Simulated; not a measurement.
Geometry optimisation, DFT PBE, scalar-relativistic, plane waves, PAW.

Input file:

```yaml
crystal:
  lattice:
    - [11.518769, 0.0, 0.0]
    - [3.83959, 6.650365, 0.0]
    - [0.0, 0.0, 17.418765]
  atoms:
    - { symbol: H, position: [0.1111111, 0.1666667, 0.0574094] }
    - { symbol: H, position: [0.4444444, 0.1666667, 0.0574094] }
    - { symbol: H, position: [0.7777778, 0.1666667, 0.0574094] }
    - { symbol: H, position: [0.1111111, 0.6666667, 0.0574094] }
    - { symbol: H, position: [0.4444444, 0.6666667, 0.0574094] }
    - { symbol: H, position: [0.7777778, 0.6666667, 0.0574094] }
    - { symbol: Si, position: [0.1111111, 0.1666667, 0.1435234] }
    - { symbol: Si, position: [0.4444444, 0.1666667, 0.1435234] }
    - { symbol: Si, position: [0.7777778, 0.1666667, 0.1435234] }
    - { symbol: Si, position: [0.1111111, 0.6666667, 0.1435234] }
    - { symbol: Si, position: [0.4444444, 0.6666667, 0.1435234] }
    - { symbol: Si, position: [0.7777778, 0.6666667, 0.1435234] }
    - { symbol: Si, position: [-0.1111111, 0.3333333, 0.1885181] }
    - { symbol: Si, position: [0.2222222, 0.3333333, 0.1885181] }
    - { symbol: Si, position: [0.5555556, 0.3333333, 0.1885181] }
    - { symbol: Si, position: [-0.1111111, 0.8333333, 0.1885181] }
    - { symbol: Si, position: [0.2222222, 0.8333333, 0.1885181] }
    - { symbol: Si, position: [0.5555556, 0.8333333, 0.1885181] }
    - { symbol: Si, position: [-0.1111111, 0.3333333, 0.3235024] }
    - { symbol: Si, position: [0.2222222, 0.3333333, 0.3235024] }
    - { symbol: Si, position: [0.5555556, 0.3333333, 0.3235024] }
    - { symbol: Si, position: [-0.1111111, 0.8333333, 0.3235024] }
    - { symbol: Si, position: [0.2222222, 0.8333333, 0.3235024] }
    - { symbol: Si, position: [0.5555556, 0.8333333, 0.3235024] }
    - { symbol: Si, position: [0.0, 0.0, 0.3684971] }
    - { symbol: Si, position: [0.3333333, 0.0, 0.3684971] }
    - { symbol: Si, position: [0.6666667, 0.0, 0.3684971] }
    - { symbol: Si, position: [0.0, 0.5, 0.3684971] }
    - { symbol: Si, position: [0.3333333, 0.5, 0.3684971] }
    - { symbol: Si, position: [0.6666667, 0.5, 0.3684971] }
    - { symbol: Al, position: [0.1047351, 0.9228498, 0.490205], spin: 1.0 }
magnetization:
  spin_polarized: true
basis:
  ecutwfc: 420.0
kpoints:
  mp_grid: { grid: [1, 2, 1] }
hamiltonian:
  xc: pbe
  pseudopotentials: { kind: paw, paw: { folder: soft_1 } }
scf:
  occupations: { method: fermi_dirac, width: 0.05 }
  lower_state_search: "off"
relax:
  f_tol: 0.03
  max_steps: 60
  adjacent_minimum: "off"
  constraints: [{ sites: [0, 1, 2, 3, 4, 5, 6, 7, 8, 9, 10, 11] }]
```

Launched with:

```bash
$ dft run input.yaml --threads 2 --pin off --max-ram 5120MiB --backend cpu --events-out ev --progress --plain --runs-dir out
```

Where does it end, and by what steps?

The forces met the threshold. Limits of this set-up: coarse k mesh, thin slab, slab without dipole correction. After 9 steps the energy has fallen by 1.867 eV; Al31 moved furthest, 1.36 Å. Joined: Si23–Al31 (3.13 → 2.54 Å), Si26–Al31 (3.65 → 2.54 Å), Si29–Al31 (3.66 → 2.53 Å).

| step | energy less start (eV) | largest force component (eV/Å) | accepted |
| --- | --- | --- | --- |
| 0 | 0.0000 | 1.036 | yes |
| 1 | -0.3552 | 0.977 | yes |
| 2 | -0.6611 | 0.894 | yes |
| 3 | -0.9735 | 1.027 | yes |
| 4 | -1.3223 | 0.969 | yes |
| 5 | -1.6344 | 0.705 | yes |
| 6 | -1.8032 | 0.399 | yes |
| 7 | -1.8576 | 0.199 | yes |
| 8 | -1.8641 | 0.074 | yes |
| 9 | -1.8669 | 0.018 | yes |

```xyz
31
Lattice="11.5188 0.0000 0.0000 3.8396 6.6504 0.0000 0.0000 0.0000 17.4188" Properties=species:S:1:pos:R:3
H 1.920 1.108 1.000
H 5.759 1.108 1.000
H 9.599 1.108 1.000
H 3.840 4.434 1.000
H 7.679 4.434 1.000
H 11.519 4.434 1.000
Si 1.920 1.108 2.500
Si 5.759 1.108 2.500
Si 9.599 1.108 2.500
Si 3.840 4.434 2.500
Si 7.679 4.434 2.500
Si 11.519 4.434 2.500
Si -0.003 2.206 3.284
Si 3.847 2.213 3.311
Si 7.671 2.222 3.289
Si 1.925 5.548 3.290
Si 5.759 5.542 3.069
Si 9.590 5.547 3.291
Si 0.015 2.154 5.669
Si 3.840 2.209 5.712
Si 7.644 2.263 5.678
Si 1.946 5.557 5.677
Si 5.755 5.544 5.326
Si 9.556 5.533 5.677
Si 0.098 -0.072 6.444
Si 3.738 -0.055 6.444
Si 7.659 0.021 6.336
Si 1.904 3.327 6.338
Si 5.740 3.442 6.435
Si 9.612 3.301 6.346
Al 5.763 5.531 7.868
```

The run took 3.1 min on 2 threads of Arm Neoverse V2 (shared host), peak memory 1.8 GiB.
